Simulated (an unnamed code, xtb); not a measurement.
One start relaxed at several levels (xtb for GFN2-xTB, else the unnamed code in def2-TZVP; correlated levels with the program's default frozen cores; the unnamed code runs unrestricted): GeH3, start shape: trigonal planar.

```xyz
4

Ge     0.0000     0.0000     0.0000
H     -0.0773     1.0782    -0.9897
H     -1.1665    -0.3204     0.8273
H      1.2439    -0.7578     0.1624
```
Charge 0, spin multiplicity 2.

The start has about D3h symmetry, which a relaxation tends to keep; saddle points are then followed down their imaginary modes, and whether a run stops on one can hang on numerical noise. Bonds are judged by distance (1.2 times the sum of covalent radii, 1.32 for bridging hydrogen, 1.5 where pieces are held stiffly; atoms across a flat four-ring of two O, N, S or halogen bridges, and doubly bridged s-block atoms, are not joined).

The multiplicity alone is fixed; the levels may sit in different spatial states.

```
level             first stationary point  lowering from it (kcal/mol)                                final structure  point group  Ge–H bonds (Å)  lowest mode (cm⁻¹)  rough cost (core-s, shared machine)
--------  ------------------------------  ---------------------------  ---------------------------------------------  -----------  --------------  ------------------  -----------------------------------
GFN2-xTB  first-order saddle, 1173i cm⁻¹                         20.9  same bonds, pyramidal, angles summing to 308°          C3v           1.541                 813                                    -
HF         first-order saddle, 857i cm⁻¹                          7.4  same bonds, pyramidal, angles summing to 333°          C3v           1.536                 794                                   20
MP2        first-order saddle, 684i cm⁻¹                          4.9  same bonds, pyramidal, angles summing to 334°          C3v           1.526                 713                                   40
CCSD(T)    first-order saddle, 683i cm⁻¹                          4.9  same bonds, pyramidal, angles summing to 334°          C3v           1.536                 698                                  500
```

GFN2-xTB: This xTB method has no spin polarisation; the multiplicity only sets the occupations.
HF: At the end point <S²> = 0.75.
MP2, CCSD(T): At the end point <S²> of the reference = 0.75.
